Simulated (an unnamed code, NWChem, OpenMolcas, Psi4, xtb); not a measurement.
# Group exchange: C3H7Br + NOF → C3H7F + NBrO

Gas-phase species: C3H7Br (1-bromopropane) `CCCBr`, singlet; NOF (nitrosyl fluoride) `O=NF`, singlet; C3H7F (1-fluoropropane) `CCCF`, singlet; NBrO (nitrosyl bromide) `O=NBr`, singlet. The partners trade Br for F: C–Br and N–F bonds give way to C–F and N–Br.

Shapes, held fixed at every level: PBE0-D4/def2-TZVP. Flexible molecules stand in one conformer, not always the lowest. Programs: unnamed code, NWChem 7.3.0, OpenMolcas 26.06, Psi4 1.11, xtb 6.7.1. A level may come from different programs for different species; with the same settings they agree closely. Electronic energies: no zero-point or thermal term.

```json
{"level": "GFN1-xTB", "kind": "semi-empirical", "ΔE (kJ/mol)": "-45.6"}
{"level": "HF/STO-3G", "kind": "Hartree–Fock", "ΔE (kJ/mol)": "-8.4"}
{"level": "HF/3-21G", "kind": "Hartree–Fock", "ΔE (kJ/mol)": "-43.3"}
{"level": "HF/def2-SVP", "kind": "Hartree–Fock", "ΔE (kJ/mol)": "-53.4"}
{"level": "PBE0/def2-SVP", "kind": "global hybrid", "ΔE (kJ/mol)": "-50.0"}
{"level": "B3LYP/6-31G* (Cartesian functions)", "kind": "global hybrid", "ΔE (kJ/mol)": "-57.0"}
```

B3LYP/6-31G* (Cartesian functions) gives ΔE = -57.0 kJ/mol; the levels span -57.0 to -8.4. The median of the levels is -47.8. No measured value is set beside it here. Relativity is left out for Br. B3LYP/6-31G* (Cartesian functions) lies outside the range of the other correlated levels here, so it shouldn't be taken on trust. Rows in sets without polarisation functions are far from converged.

Cost: PBE0-D4/def2-TZVP vibrational analysis in the unnamed code (3 atoms), 9 s on 2 threads. Each time covers all that its run computed. The hosts were shared with other jobs. The unnamed code was a development build.
